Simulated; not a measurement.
C2H3FSi, SMILES `C=C[Si]F` (charge 0, multiplicity 3).

Z-matrix (Å, degrees):
```
C
C 1 1.3483
H 2 1.0837 1 122.36
H 2 1.0848 3 116.95 1 180.00
H 1 1.0871 2 120.42 3 -180.00
Si 1 1.8099 5 114.94 2 180.00
F 6 1.6052 1 116.42 5 -180.00
```
Charge 0, spin multiplicity 3.

**Question.** Give the CASSCF energy (equal to the ROHF energy for this triplet) and the corrected energy for frozen-core SC-NEVPT2@CASSCF(2e,2o)/cc-pVTZ // PBE0-D3(BJ)/def2-TZVP.

**Answer.** 
```
Property                   Result
-------------------  ------------
CASSCF energy        -465.8832 Ha
corrected energy     -466.5310 Ha
```
